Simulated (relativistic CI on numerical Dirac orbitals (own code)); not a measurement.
Energy levels of U LXXXVII

These numbers are calculated, not measured: Dirac-Coulomb-Breit CI, KLI orbitals optimised for each configuration, model QED (radiative potential, 1s self-energy scaled to tabulated hydrogen-like ionisation energies), unscaled Slater integrals (own radial code, finite nucleus).

Configuration list (outside the closed core 1s2): 2s2 2p2, 2s 2p3, 2p4, 2s2 2p 3s, 2s2 2p 3p, 2p3 3s, 2s2 2p 3d, 2p3 3p, 2p3 3d, 2s 2p2 3s, 2s 2p2 3p, 2s 2p2 3d, 2s2 2p 4s, 2s2 2p 4p, 2s2 2p 4d, 2s2 2p 4f, 2s2 3s2, 2s2 3s 3p, 2s2 3s 3d, 2s2 2p 5s, 2s2 3p2, 2s2 2p 5p, 2s2 2p 5d, 2s2 2p 5f, 2s2 2p 5g, 2s 2p2 4s, 2s2 3p 3d, 2s 2p2 4p, 2s 2p 3s2, 2s 2p2 4d, 2s2 3d2, 2s 2p2 4f, 2s 2p 3s 3p, 2s 2p 3s 3d, 2s 2p 3p2, 2s 2p 3p 3d. Levels of other configurations are missing.

The lowest level is 2s2 2p2 3P_0, with 67 % of that term; Hund's rules for 2s2 2p2 give 3P with J = 0, in agreement.

| No. | Configuration | Term | J | E (eV) | % | Landé g |
| --- | --- | --- | --- | --- | --- | --- |
| 1 | 2s2 2p2 | 3P | 0 | 0.0 | 67 |  |
| 2 | 2s2 2p2 | 3P | 1 | 3991.3 | 100 | 1.450 |
| 3 | 2s2 2p2 | 1D | 2 | 4008.0 | 66 | 1.106 |
| 4 | 2s 2p3(2P°) | 3P° | 2 | 4435.1 | 49 | 1.450 |
| 5 | 2s 2p3(2P°) | 1P° | 1 | 4555.7 | 32 | 1.106 |
| 6 | 2s2 2p2 | 3P | 2 | 8049.2 | 66 | 1.273 |
| 7 | 2s2 2p2 | 1S | 0 | 8136.9 | 67 |  |
| 8 | 2s 2p3(4S°) | 5S° | 2 | 8393.0 | 51 | 1.527 |
| 9 | 2s 2p3(2D°) | 3D° | 3 | 8439.5 | 100 | 1.267 |
| 10 | 2s 2p3(2P°) | 3P° | 0 | 8538.4 | 100 |  |
| 11 | 2s 2p3(4S°) | 3S° | 1 | 8568.6 | 54 | 1.287 |
| 12 | 2s 2p3(2D°) | 1D° | 2 | 8573.6 | 74 | 1.020 |
| 13 | 2s 2p3(2P°) | 3P° | 1 | 8580.3 | 65 | 1.253 |
| 14 | 2p4 | 3P | 2 | 9042.6 | 67 | 1.279 |
| 15 | 2p4 | 1S | 0 | 9132.7 | 65 |  |
| 16 | 2s 2p3(2P°) | 3P° | 2 | 12533.9 | 51 | 1.424 |
| 17 | 2s 2p3(2P°) | 1P° | 1 | 12653.5 | 35 | 1.125 |
| 18 | 2p4 | 3P | 1 | 13066.4 | 100 | 1.450 |
| 19 | 2p4 | 1D | 2 | 13083.2 | 67 | 1.100 |
| 20 | 2p4 | 3P | 0 | 17171.8 | 66 |  |
| 21 | 2s2 2p 3s | 3P° | 0 | 17718.0 | 100 |  |
| 22 | 2s2 2p 3s | 3P° | 1 | 17721.6 | 67 | 1.275 |
| 23 | 2s2 2p 3p | 3D | 1 | 17843.4 | 74 | 0.608 |
| 24 | 2s2 2p 3p | 3P | 0 | 17918.2 | 66 |  |
| 25 | 2s 2p2(3P)<4P> 3s | 5P | 1 | 18133.0 | 39 | 1.959 |
| 26 | 2s 2p2(3P)<4P> 3s | 3P | 0 | 18190.2 | 67 |  |
| 27 | 2s 2p2(1S)<2S> 3p | 3P° | 1 | 18271.7 | 33 | 1.292 |
| 28 | 2s 2p2(1S)<2S> 3p | 3P° | 0 | 18274.4 | 54 |  |
| 29 | 2s2 2p 3p | 3D | 2 | 19055.5 | 51 | 1.127 |
| 30 | 2s2 2p 3p | 3P | 1 | 19056.9 | 49 | 1.490 |
| 31 | 2s2 2p 3d | 3F° | 2 | 19138.1 | 75 | 0.726 |
| 32 | 2s2 2p 3d | 3D° | 1 | 19167.2 | 50 | 0.823 |
| 33 | 2s2 2p 3d | 3P° | 2 | 19433.6 | 42 | 1.300 |
| 34 | 2s2 2p 3d | 3F° | 3 | 19441.7 | 45 | 1.078 |
| 35 | 2s 2p2(1S)<2S> 3p | 3P° | 2 | 19478.2 | 33 | 1.446 |
| 36 | 2s 2p2(3P)<4P> 3p | 3D° | 1 | 19482.0 | 29 | 1.146 |
| 37 | 2s 2p2(1S)<2S> 3d | 3D | 1 | 19556.4 | 49 | 0.479 |
| 38 | 2s 2p2(1S)<2S> 3d | 3D | 2 | 19561.7 | 30 | 1.075 |
| 39 | 2s 2p2(1S)<2S> 3d | 3D | 3 | 19848.7 | 40 | 1.306 |
| 40 | 2s 2p2(1S)<2S> 3d | 3D | 2 | 19870.0 | 26 | 1.041 |
| 41 | 2s2 2p 3s | 3P° | 2 | 21796.1 | 99 | 1.448 |
| 42 | 2s2 2p 3s | 1P° | 1 | 21808.8 | 66 | 1.102 |
| 43 | 2s2 2p 3p | 3P | 1 | 21950.9 | 49 | 1.432 |
| 44 | 2s2 2p 3p | 3D | 2 | 21951.4 | 48 | 1.120 |
| 45 | 2s 2p2(3P)<4P> 3s | 5P | 2 | 22092.7 | 83 | 1.696 |

Energies count from the lowest computed level; ° marks odd parity. Percentages are summed over parent terms; the parents shown are those of the largest component, closed shells are left out there, and <> holds an intermediate term.

The mean weight of the leading LS term, summed over parents, in these 45 levels is 60 %, and that of the leading jj configuration (from the same eigenvectors) 99 %, so the LS labels are nominal.

At this charge energies of transitions that change n are usually good to better than 1 %, and those within a shell (Δn = 0) to a few per cent.

LS names give the leading component of a level, which can be under half, so a name can repeat, a term be missing and a line seem to break the LS rules.

Run time: the run behind this needed 4.2 s of wall time on one thread (processor not recorded).
